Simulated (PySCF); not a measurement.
Species: `[SiH3]O/C=C/C[SiH2]O[SiH3]`. The columns A, B, C and D hold Mulliken, IAO, Hirshfeld and ESP-fitted charges (e) of one PBE0/pcSseg-1 density (PySCF), in a shuffled order. Coordinates in Å (GFN2-xTB); the density's dipole moment is (0.43, 0.33, 0.81) D.

```csv
atom,x,y,z,A,B,C,D
Si1,3.070,1.382,0.272,+0.880,+0.587,+0.391,+0.692
O2,2.209,0.027,0.047,-0.591,-0.342,-0.198,-0.587
C3,1.083,-0.427,0.645,+0.033,-0.082,+0.022,+0.180
C4,0.396,-1.457,0.171,-0.189,-0.179,-0.069,-0.237
C5,-0.880,-1.935,0.763,-0.559,-0.347,-0.160,-0.486
Si6,-2.358,-1.274,-0.258,+1.025,+0.626,+0.410,+0.896
O7,-2.142,0.302,-0.546,-0.887,-0.435,-0.305,-0.725
Si8,-1.372,1.709,-0.794,+0.882,+0.582,+0.381,+0.735
H9,3.563,1.469,1.651,-0.152,-0.119,-0.082,-0.115
H10,4.128,1.146,-0.696,-0.124,-0.104,-0.072,-0.107
H11,2.264,2.576,-0.002,-0.152,-0.122,-0.080,-0.116
H12,0.779,0.092,1.547,+0.125,+0.178,+0.045,+0.093
H13,0.736,-1.945,-0.731,+0.155,+0.169,+0.047,+0.114
H14,-0.961,-1.586,1.793,+0.150,+0.112,+0.044,+0.142
H15,-0.900,-3.025,0.781,+0.157,+0.120,+0.045,+0.152
H16,-2.432,-1.936,-1.560,-0.156,-0.136,-0.086,-0.128
H17,-3.604,-1.357,0.501,-0.150,-0.148,-0.085,-0.132
H18,-1.027,2.246,0.522,-0.154,-0.125,-0.085,-0.137
H19,-0.191,1.467,-1.617,-0.147,-0.104,-0.081,-0.116
H20,-2.365,2.536,-1.477,-0.143,-0.132,-0.082,-0.119
```

Task: Which column most likely holds the ESP-fitted charges?

Result: B. Σ q r misses the density's dipole by 0.02 D (B), 0.37 D (C), 1.12 D (A), 1.58 D (D). Charges fitted to the outside potential are the only set here that is tied to the molecule's multipoles.

Task: And the Hirshfeld charges?

Result: C. The mean sizes are 0.138 e (C), 0.237 e (B), 0.300 e (D), 0.341 e (A), and Hirshfeld charges are commonly the smallest of these schemes.

As computed, A = IAO, B = ESP-fitted, C = Hirshfeld, D = Mulliken. Hydrogens on carbon: IAO +0.12 to +0.16, ESP-fitted +0.11 to +0.18, Hirshfeld +0.04 to +0.05, Mulliken +0.09 to +0.15 e.

The Mulliken scheme gives each basis function's population to the atom it is centred on and halves the overlap population of two atoms between them. The IAO scheme counts the electrons in orthogonalised intrinsic atomic orbitals, a minimal basis polarised so that it spans the occupied orbitals exactly.

Isolated species at its GFN2-xTB geometry (one conformer only).

The values belong to the conformer `[SiH3:1][O:2]/[CH:3]=[CH:4]/[CH2:5][SiH2:6][O:7][SiH3:8]`: Si1–O2–C3–C4 168°, C3–C4–C5–Si6 100°, C4–C5–Si6–O7 -47°, C5–Si6–O7–Si8 28°.

Run time: the PBE0/pcSseg-1 NMR shielding run behind this (20 atoms in its input) took 2.3 min (wall time) on one thread of Intel Xeon at 2.5 GHz, with a peak memory of 0.95 GiB. The host was shared, so the time is rough.
